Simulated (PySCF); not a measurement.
Species: CH₆AsNOSi.
Numbering: `[NH2:1][C:2](=[O:3])[SiH2:4][AsH2:5]` (hydrogens: H6, H7 on N1; H8, H9 on Si4; H10, H11 on As5)

All values: PBE0/pcSseg-1 and PBE0/def2-SVPD (PySCF, non-relativistic), on one gas-phase PBE0-D3(BJ)/def2-SVP geometry that isn't relaxed in the solvent. The solvent is an IEF-PCM continuum (van der Waals radii × 1.2). The model holds no explicit solvent molecules, cavitation or dispersion. Spin–orbit coupling is left out although an atom past zinc is present.

Gas phase at PBE0/pcSseg-1: HOMO -7.16 eV, LUMO -0.34 eV, dipole 3.78 D.

Task: What does the continuum do to the energy, the frontier levels and the dipole at PBE0/pcSseg-1 in dichloromethane and acetone?

Result: 
```csv
solvent,ε,E(solvent) − E(gas) (kcal/mol),polarisation term (kcal/mol),distortion of the solute (kcal/mol),HOMO (eV),LUMO (eV),dipole (D)
dichloromethane,8.93,-7.03,-8.43,1.40,-7.20,-0.24,5.01
acetone,20.49,-7.88,-9.68,1.80,-7.21,-0.24,5.19
```

The polarisation term is half the interaction of the solute with the surface charges that it induces; the rest is the cost of distorting the solute's density. The sum is the electrostatic part of solvation alone. From dichloromethane to acetone the lowering changes by a factor 1.12, Onsager's factor (ε − 1)/(2ε + 1) by 1.10 and ε itself by 2.3.

Task: Which radius a makes the point-dipole formula ΔE = −[(ε − 1)/(2ε + 1)]·μ²/a³ give the value in acetone, with the gas-phase dipole?

Result: μ = 1.485 au and |ΔE| = 0.01256 Eh give a = 2.29 Å; the farthest nucleus lies 3.36 Å from the centroid of the nuclei, so such a sphere wouldn't even hold the nuclei. The formula assumes a rigid point dipole at the centre of a sphere.

Task: Which Mulliken charges (PBE0/pcSseg-1) respond most in acetone (means over atoms taken as equivalent)?

Result: 
| atoms | environment | gas (e) | solvent (e) | change |
| --- | --- | --- | --- | --- |
| O3 | carbonyl oxygen | -0.418 | -0.485 | -0.067 |
| As5 | arsenic bonded to Si and 2 H | -0.292 | -0.356 | -0.064 |
| Si4 | SiH2 silicon | +0.510 | +0.542 | +0.032 |
| H6/H7 | N–H hydrogen | +0.201 | +0.225 | +0.024 |
| H10/H11 | hydrogen on arsenic | +0.065 | +0.081 | +0.016 |
| N1 | nitrogen bound to a carbonyl carbon | -0.387 | -0.374 | +0.013 |
| C2 | carbonyl carbon | +0.175 | +0.169 | -0.006 |
| H8/H9 | Si–H hydrogen | -0.060 | -0.055 | +0.005 |

Task: How do the nuclear quadrupole coupling constants eQVzz/h respond in acetone?

Result: 
| nucleus | Q (barn) | gas (MHz) | solvent (MHz) | η gas | η solvent |
| --- | --- | --- | --- | --- | --- |
| 14N at N1 | 0.02044 | -4.56 | -4.05 | 0.01 | 0.08 |
| 17O at O3 | -0.0256 | 9.54 | 9.19 | 0.07 | 0.05 |
| 75As at As5 | 0.314 | -143.63 | -141.94 | 0.32 | 0.35 |

Gas phase at PBE0/def2-SVPD: HOMO -7.23 eV, LUMO -0.53 eV, dipole 3.65 D.

Task: What does the continuum do to the energy, the frontier levels and the dipole at PBE0/def2-SVPD in acetone?

Result: 
```tsv
solvent	ε	E(solvent) − E(gas) (kcal/mol)	polarisation term (kcal/mol)	distortion of the solute (kcal/mol)	HOMO (eV)	LUMO (eV)	dipole (D)
acetone	20.49	-7.91	-9.93	2.02	-7.29	-0.46	5.18
```

Task: How does the static polarisability (PBE0/def2-SVPD, frozen core, with the continuum's full static response) change?

Result: 
```tsv
medium	isotropic (au)	principal values (au)	⟨r²⟩ of the electrons (bohr²)
gas	87.6	68.1, 85.6, 109.1	1067.3
acetone	123.4	99.3, 121.4, 149.6	1065.2
```

The isotropic value in acetone is 1.41 times the gas-phase one; no cavity-field correction is applied. ⟨r²⟩ is taken about the centre of nuclear charge.

Shape of the structure used: `[NH2:1][C:2](=[O:3])[SiH2:4][AsH2:5]`: N1–C2–Si4–As5 169°, H–N1–C2–O3 180°, H–N1–C2–O3 -1°, H–As5–Si4–C2 -160°, H–As5–Si4–C2 -68°.

Wall-clock times with 11 atoms in the input: PBE0/pcSseg-1 NMR shielding (3 runs), 16 to 18 s each; TDDFT PBE0/def2-SVPD (2 runs), 26 s to 2.1 min each. They ran on one thread of Arm Neoverse V1. The times give a sense of scale, and aren't a controlled comparison. The hosts were shared with other jobs.
